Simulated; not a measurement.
Ligand exchange: CClF3 + Si(CH3)(SiH3)Cl2 → SiH3(CF3) + Si(CH3)Cl3

Species: CClF3 `FC(F)(F)Cl`, singlet; Si(CH3)(SiH3)Cl2, singlet; SiH3(CF3), singlet; Si(CH3)Cl3 (methyltrichlorosilane), singlet. The partners trade Cl for SiH3: C–Cl and Si–SiH3 bonds give way to C–SiH3 and Si–Cl.

Shapes, held fixed at every level: PBE0-D4/def2-TZVP. Programs: an electronic-structure code. The zero-point and thermal change to 298 K, harmonic and unscaled (PBE0-D4/def2-TZVP), is +1.0 kJ/mol.

```tsv
level	kind	ΔH(298 K) (kJ/mol)	less CCSD(T)/CBS estimate
HF/def2-SVP	Hartree–Fock	-147.4	-4.7
PBE0-D4/def2-TZVPP	global hybrid	-126.3	+16.4
B2PLYP/def2-TZVPP	double hybrid	-143.2	-0.5
MP2/def2-SVP	perturbation theory	-130.8	+11.9
CCSD/def2-SVP	coupled cluster or CI	-128.4	+14.3
CCSD(T)/def2-TZVPP	coupled cluster or CI	-137.6	+5.1
CCSD(T)/CBS estimate	coupled cluster or CI	-142.7	0.0
```

The highest level, CCSD(T)/CBS estimate, gives ΔH(298 K) = -142.7 kJ/mol; the levels span -147.4 to -126.3. The column of differences is taken from that level and isn't an error. No measured value is set beside it here. The CBS estimate extrapolates MP2 from def2-TZVPP and def2-QZVPP and adds CCSD(T) − MP2 in the triple-zeta set, cores frozen.

Cost: 20 of the runs behind this (inputs of 5 to 11 atoms) took 1 s to 3.5 min of wall time each (median 5.1 s), on 2 to 4 threads of Arm Neoverse V2 (where recorded). Some hosts were shared, and the program was a development build.
